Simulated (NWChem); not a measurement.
|  | SMILES | formula | geometry optimised at |
|---|---|---|---|
| A | C=C=CB(O)F | C3H4BFO | PBE0/def2-SVP |
| B | C=C=CC(F)F | C4H4F2 | PBE0/def2-SVP |
| C | [OH][Ge][Cl] | GeHOCl, singlet | PBE0/def2-SVP |
| D | [F][TiH]([F])[F] | TiHF3 | PBE0/def2-SVP |

Problem. Rank by dipole moment, lowest first, as NWChem gives it at PBE/def2-TZVPP. Flexible species stand in one conformer each, which need not be the lowest.

Solution. D (0.09 D), B (2.32 D), A (2.58 D), C (3.06 D)
